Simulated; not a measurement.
Reaction (substitution at a C–O bond): `O=COCO` + `BN` → `BNCO` + `O=CO`

Gas-phase electronic energies from the program, PBE0-D4/def2-TZVP geometries. CBS: MP2 limit from def2 TZ/QZ plus the TZ coupled-cluster correction, frozen cores. This one scheme is used for every species. Functionals use def2-TZVPP. Each species was taken in one conformer, which may not be the lowest.

`O=COCO`:

Z-matrix (Å, degrees):
```
C
O 1 1.371
O 1 1.445 2 112.6
H 1 1.094 2 112.8 3 121.4
H 1 1.087 2 108.5 3 -115.0
H 2 0.965 1 107.2 3 -73.6
C 3 1.326 1 114.4 2 66.4
O 7 1.201 3 125.5 1 -1.7
H 7 1.099 3 110.2 1 178.5
```

`BN`:

```xyz
6

B    -0.641    0.191    0.138
N     0.659   -0.197   -0.142
H    -0.841    1.301    0.540
H    -1.529   -0.593   -0.028
H     0.900   -1.112   -0.482
H     1.453    0.410   -0.025
```

`BNCO`:

Z-matrix (Å, degrees):
```
C
N 1 1.438
O 1 1.402 2 112.7
H 1 1.095 2 107.2 3 -123.9
H 1 1.093 2 110.7 3 117.5
B 2 1.387 1 126.3 3 115.7
H 2 1.010 1 113.3 3 -62.8
H 3 0.962 1 107.9 2 -61.5
H 6 1.198 2 118.5 1 0.6
H 6 1.196 2 119.2 1 -179.3
```

`O=CO`:

Cartesian coordinates in Å:
```
O 1.125 0.447 0.564
C -0.001 0.082 0.409
O -0.531 -0.308 -0.752
H -0.758 0.016 1.204
H 0.164 -0.236 -1.424
```

```tsv
species	BLYP energy (Eh)
`O=COCO`	-304.36001
`BN`	-82.03538
`BNCO`	-196.57735
`O=CO`	-189.81812
```

Problem. Work out ΔE.

Solution. ΔE = (-196.57735) + (-189.81812) − (-304.36001) − (-82.03538) = -0.00008 Eh = -0.2 kJ/mol. CCSD(T)/CBS gives -0.4 kJ/mol.

Largest T1 diagnostic among the species: 0.016.

Leaving LDA and LC-ωPBE aside and taking each functional with its dispersion term where it has one, the values, not all of them listed here, spread over 6.0 kJ/mol, from revPBE-D4 to r2SCAN-D4. LDA lies +3.4 kJ/mol from PBE without D4.

Wall times of runs on species here (5 to 10 atoms): revPBE-D4/def2-TZVPP single point (4 runs), 0.55 to 3.9 s each; PBE0-D4/def2-TZVPP single point (4 runs), 0.65 to 6 s each; PBE0-D4/def2-TZVP relaxation (4 runs), 3.3 to 57 s each; PBE0-D4/def2-TZVP vibrational analysis (4 runs), 9 s to 4.2 min each. They ran on 2 threads of various AMD EPYC, Arm Neoverse and Intel Xeon processors (where recorded). Some hosts were shared with other jobs. The program was a development build.
